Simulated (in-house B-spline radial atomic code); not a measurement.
The outermost shell (largest non-relativistic mean radius) with and without relativity; Dirac values are averaged over j. Computed with a B-spline radial code for spherical atoms: non-relativistic Hartree-Fock and Dirac-Hartree-Fock, averages of the configuration (point nuclei without relativity, finite nuclei with it).

```json
{"ion": "Cl", "configuration": "[Ne] 3s2 3p5", "outermost shell": "3p", "radius non-relativistic (bohr)": "1.842", "radius Dirac (bohr)": "1.8415", "radius change (%)": "-0.030546", "level non-relativistic (eV)": "-13.780", "level Dirac (eV)": "-13.763", "spin-orbit splitting (eV)": "0.14123"}
{"ion": "Gd", "configuration": "[Xe] 4f7 5d1 6s2", "outermost shell": "?", "radius non-relativistic (bohr)": "?", "radius Dirac (bohr)": "?", "radius change (%)": "?", "level non-relativistic (eV)": "?", "level Dirac (eV)": "?", "spin-orbit splitting (eV)": "?"}
{"ion": "Dy", "configuration": "[Xe] 4f10 6s2", "outermost shell": "?", "radius non-relativistic (bohr)": "?", "radius Dirac (bohr)": "?", "radius change (%)": "?", "level non-relativistic (eV)": "?", "level Dirac (eV)": "?", "spin-orbit splitting (eV)": "?"}
{"ion": "Ho", "configuration": "[Xe] 4f11 6s2", "outermost shell": "6s", "radius non-relativistic (bohr)": "4.6567", "radius Dirac (bohr)": "4.3763", "radius change (%)": "-6.0201", "level non-relativistic (eV)": "-4.840", "level Dirac (eV)": "-5.1672", "spin-orbit splitting (eV)": "-"}
{"ion": "Rn", "configuration": "[Xe] 4f14 5d10 6s2 6p6", "outermost shell": "6p", "radius non-relativistic (bohr)": "2.5434", "radius Dirac (bohr)": "2.4688", "radius change (%)": "-2.934", "level non-relativistic (eV)": "-11.647", "level Dirac (eV)": "-11.868", "spin-orbit splitting (eV)": "4.2546"}
{"ion": "Pu", "configuration": "[Rn] 5f6 7s2", "outermost shell": "7s", "radius non-relativistic (bohr)": "5.1773", "radius Dirac (bohr)": "4.4608", "radius change (%)": "-13.839", "level non-relativistic (eV)": "-4.360", "level Dirac (eV)": "-5.1388", "spin-orbit splitting (eV)": "-"}
{"ion": "Es", "configuration": "[Rn] 5f11 7s2", "outermost shell": "7s", "radius non-relativistic (bohr)": "4.9689", "radius Dirac (bohr)": "4.1843", "radius change (%)": "-15.791", "level non-relativistic (eV)": "-4.542", "level Dirac (eV)": "-5.4788", "spin-orbit splitting (eV)": "-"}
{"ion": "Rg", "configuration": "[Rn] 5f14 6d10 7s1", "outermost shell": "7s", "radius non-relativistic (bohr)": "4.0523", "radius Dirac (bohr)": "2.6217", "radius change (%)": "-35.303", "level non-relativistic (eV)": "-5.470", "level Dirac (eV)": "-11.432", "spin-orbit splitting (eV)": "-"}
```

**Question.** Fill in the row of Gd.

**Answer.** outermost shell: 6s; radius non-relativistic (bohr): 4.554; radius Dirac (bohr): 4.276; radius change (%): -6.1046; level non-relativistic (eV): -5.033; level Dirac (eV): -5.4374.

**Question.** Fill in the row of Dy.

**Answer.** outermost shell: 6s; radius non-relativistic (bohr): 4.6984; radius Dirac (bohr): 4.427; radius change (%): -5.7761; level non-relativistic (eV): -4.797; level Dirac (eV): -5.1073.

Timing: 16 timed runs behind this took 0.07 to 3.2 s of wall time each (median 0.56 s), on one thread (processor not recorded).
